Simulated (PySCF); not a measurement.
## Ga(NCMe)Et3: computed shieldings and shifts

Ga(NCMe)Et3, C8H18GaN, point group C1.

Bonds: Ga1-N2, Ga1-C8, Ga1-C15, Ga1-C22, N2-C3, C3-C4, C8-C9, C15-C16, C22-C23. C4 carries H5, H6, H7; C8 carries H10, H11; C9 carries H12, H13, H14; C15 carries H17, H18; C16 carries H19, H20, H21; C22 carries H24, H25; C23 carries H26, H27, H28.

GIAO calculations in PySCF 2.14 on the PBE0-D3(BJ)/def2-SVP structure: isolated species, non-relativistic, equivalent atoms averaged; basis pcSseg-1 (pcSseg-2 on Ga).

(1) Give the isotropic shieldings (ppm) with B3LYP, PBE, PBE0.

(2) And the chemical shifts, against references computed in the same way?

(3) Which part of the shielding of Ga1 depends on the functional?

Answers

(1) 
| atoms | environment | B3LYP | PBE | PBE0 |
| --- | --- | --- | --- | --- |
| Ga1 | Ga bonded to 3 C, N | 1291 | 1253 | 1323 |
| N2 | nitrogen bonded to C, Ga | -1.7 | 1.6 | 2.7 |
| C3 | carbon bonded to C, N | 57.1 | 60.0 | 60.9 |
| C9/C16/C23 | carbon bonded to C, 3 H | 165.2 | 166.1 | 171.2 |
| C8/C15/C22 | carbon bonded to C, Ga, 2 H | 175.5 | 175.3 | 182.4 |
| C4 | carbon bonded to C, 3 H | 178.6 | 179.2 | 183.2 |
| H5/H6/H7 | hydrogen on a carbon bonded to C | 29.28 | 29.11 | 29.16 |
| H12/H13/H14/H19/H20/H21/H26/H27/H28 | hydrogen on a carbon bonded to C | 30.26 | 30.05 | 30.18 |
| H10/H11/H17/H18/H24/H25 | hydrogen on a carbon bonded to C, Ga | 31.19 | 30.87 | 31.12 |
| HOMO–LUMO gap (eV) | – | 5.27 | 3.53 | 5.76 |

(2) 
```csv
atoms,"nucleus, reference",B3LYP,PBE,PBE0
Ga1,"⁷¹Ga, [Ga(H2O)6]3+",507,494,494
N2,"¹⁵N, NH3",265.3,263.4,263.0
C3,"¹³C, TMS",122.1,120.1,123.5
C9/C16/C23,"¹³C, TMS",14.0,13.9,13.3
C8/C15/C22,"¹³C, TMS",3.7,4.8,2.0
C4,"¹³C, TMS",0.6,0.8,1.2
H5/H6/H7,"¹H, TMS",2.10,2.09,2.10
H12/H13/H14/H19/H20/H21/H26/H27/H28,"¹H, TMS",1.13,1.15,1.09
H10/H11/H17/H18/H24/H25,"¹H, TMS",0.19,0.32,0.14
```

(3) Diamagnetic: B3LYP 2645, PBE 2646, PBE0 2646 ppm; paramagnetic: B3LYP -1354, PBE -1393, PBE0 -1323 ppm. The diamagnetic part, set mainly by inner electrons, hardly moves; the paramagnetic part goes with low-lying magnetically allowed excitations and carries the spread.

Relativistic effects, spin–orbit coupling among them, are left out; they matter for Ga and for the light atoms bonded to it. Experimental scales use liquid or dissolved standards, which lie at an offset from isolated NH3 (liquid NH3: subtract about 20 ppm). Unscaled 15N shifts of sp2 nitrogen come out 20 to 40 ppm too high even then.

Wall times with 28 atoms in the input: B3LYP/pcSseg-1 Ga:pcSseg-2 NMR shielding, 40 s; PBE/pcSseg-1 Ga:pcSseg-2 NMR shielding, 48 s; PBE0/pcSseg-1 Ga:pcSseg-2 NMR shielding, 54 s. They ran on 2 threads of Intel Xeon 6975P-C. This isn't a like-for-like benchmark. The hosts were shared, so the times are rough.
